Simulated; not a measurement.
Species: Ru3+. Configuration: [Kr] 4d5. Method: Dirac Kohn-Sham, HCTH/407, spin-unpolarised, spherical densities, point nucleus; open shells fill j = l - 1/2 first; computed with a radial shooting solver on a logarithmic mesh with Libxc functionals.

Radial electron density D(r) = 4 pi r^2 rho(r):

r (bohr)  D(r) (e/bohr)
0.001703          2.538
0.001936          3.169
0.002218          3.999
0.002541          5.029
0.002888          6.216
0.003309          7.750
0.003761          9.491
0.004309          11.70
0.004897          14.16
0.00561           17.21
0.006428          20.73
0.007306          24.46
0.00837           28.83
0.009513          33.25
0.0109            38.12
0.01249           42.98
0.01419           47.28
0.01626           51.25
0.01848           54.12
0.02117           55.97
0.02426           56.40
0.02757           55.52
0.03158           53.51
0.0359            51.14
0.04113           48.93
0.04674           48.01
0.05355           49.03
0.06135           52.42
0.06973           57.39
0.07989           63.34
0.0908            67.89
0.104             69.78
0.1192            67.51
0.1355            61.89
0.1552            54.15
0.1764            47.91
0.2021            44.93
0.2297            46.31
0.2631            50.57
0.3015            54.15
0.3426            53.68
0.3925            47.68
0.4461            38.10
0.5111            27.04
0.5856            18.51
0.6656            14.35
0.7625            13.42
0.8667            13.95
0.9929            14.02
1.138             12.61
1.293             10.15
1.481             7.139
1.684             4.611
1.929             2.608
2.192             1.396
2.511            0.6610
2.877            0.2838
3.27             0.1124
3.747           0.03461
4.258          0.009192
4.879          0.001737

D(r) has 4 maxima, at r = 0.0237, 0.104, 0.319, 0.939 bohr, and minima at 0.0471, 0.205, 0.750 bohr, inside which lie 2.05, 11.11, 29.16 electrons.

The run behind this took 0.16 s on one thread (processor not recorded).
